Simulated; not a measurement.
Program: an electronic-structure code.

The input (input.yaml):

```yaml
crystal:
  periodic: [false, false, false]
  atoms:
    - { symbol: Si, position_ang: [-0.217401, -0.294563, -0.470839] }
    - { symbol: As, position_ang: [0.875432, -0.163002, 1.640522] }
    - { symbol: H, position_ang: [-1.598591, 0.306765, -0.399531] }
    - { symbol: H, position_ang: [-0.339431, -1.737044, -0.880439] }
    - { symbol: H, position_ang: [0.563702, 0.444563, -1.528115] }
    - { symbol: H, position_ang: [0.758288, 1.379181, 1.592302] }
magnetization:
  spin_polarized: true
  initial_magnetization: 2
basis:
  gaussian: { orbitals: def2-SVP }
hamiltonian:
  xc: pbe
  dispersion: d4
neb:
  order_check: false
  images: 7
  f_tol: 0.03
  max_iterations: 8
  final_atoms:
    - { symbol: Si, position_ang: [-0.3507873, -0.14045929, -0.45750881] }
    - { symbol: As, position_ang: [0.15753878, 0.67283317, 1.72322902] }
    - { symbol: H, position_ang: [-1.83440839, -0.03420334, -0.68341648] }
    - { symbol: H, position_ang: [0.05793146, -1.58280365, -0.61482513] }
    - { symbol: H, position_ang: [0.35749231, 0.67138451, -1.51257289] }
    - { symbol: H, position_ang: [1.65423215, 0.3491486, 1.4989943] }
  initial_path:
    images:
      - { positions_ang: [[-0.217401, -0.294563, -0.470839], [0.875432, -0.163002, 1.640522], [-1.598591, 0.306765, -0.399531], [-0.339431, -1.737044, -0.880439], [0.563702, 0.444563, -1.528115], [0.758288, 1.379181, 1.592302]] }
      - { positions_ang: [[-0.23630846, -0.29298735, -0.45865821], [0.74350397, -0.11485656, 1.66829194], [-1.65073873, 0.2468796, -0.44110208], [-0.26992138, -1.70912218, -0.86992181], [0.5303998, 0.49107312, -1.48059225], [0.92506381, 1.31491337, 1.53588241]] }
      - { positions_ang: [[-0.25521593, -0.29141169, -0.44647743], [0.61157594, -0.06671112, 1.69606188], [-1.70288645, 0.1869942, -0.48267315], [-0.20041177, -1.68120037, -0.85940463], [0.49709759, 0.53758324, -1.4330695], [1.09183962, 1.25064574, 1.47946283]] }
      - { positions_ang: [[-0.27412339, -0.28983604, -0.43429664], [0.47964791, -0.01856568, 1.72383182], [-1.75503418, 0.1271088, -0.52424423], [-0.13090215, -1.65327855, -0.84888744], [0.46379539, 0.58409336, -1.38554675], [1.25861543, 1.1863781, 1.42304324]] }
      - { positions_ang: [[-0.29303086, -0.28826038, -0.42211586], [0.34771988, 0.02957976, 1.75160176], [-1.80718191, 0.06722341, -0.56581531], [-0.06139254, -1.62535674, -0.83837025], [0.43049319, 0.63060348, -1.338024], [1.42539124, 1.12211047, 1.36662365]] }
      - { positions_ang: [[-0.30746997, -0.25131011, -0.4309641], [0.3001746, 0.19039311, 1.74450857], [-1.81398853, 0.04186672, -0.5952156], [-0.03156154, -1.61471847, -0.78248397], [0.41224297, 0.64079874, -1.38166122], [1.48260146, 0.92887, 1.39971632]] }
      - { positions_ang: [[-0.32190908, -0.21435984, -0.43981234], [0.25262933, 0.35120647, 1.73741539], [-1.82079515, 0.01651003, -0.62461589], [-0.00173054, -1.60408019, -0.72659769], [0.39399275, 0.650994, -1.42529845], [1.53981169, 0.73562954, 1.43280898]] }
      - { positions_ang: [[-0.33634819, -0.17740956, -0.44866057], [0.20508405, 0.51201982, 1.7303222], [-1.82760177, -0.00884666, -0.65401619], [0.02810046, -1.59344192, -0.67071141], [0.37574253, 0.66118925, -1.46893567], [1.59702192, 0.54238907, 1.46590164]] }
      - { positions_ang: [[-0.3507873, -0.14045929, -0.45750881], [0.15753878, 0.67283317, 1.72322902], [-1.83440839, -0.03420334, -0.68341648], [0.05793146, -1.58280365, -0.61482513], [0.35749231, 0.67138451, -1.51257289], [1.65423215, 0.3491486, 1.4989943]] }
```

Command:

```bash
$ dft run input.yaml --threads 1 --pin off --max-ram 2048MiB --backend cpu --events-out ev --progress --plain --runs-dir out
```

What happens when this is run?

The program refused the input.

```
Error: a molecule whose nuclei and cores have a total charge of 51 cannot have a net charge of 0 together with 2 unpaired electrons
```

The PBE-D4/def2-SVP path search behind this (6 atoms in its input) lasted 0.08 s of wall time on one thread of AMD EPYC 7R43 (Zen 3), with a peak memory of 0.05 GiB. The host was shared, so the time is rough. The program was a development build.
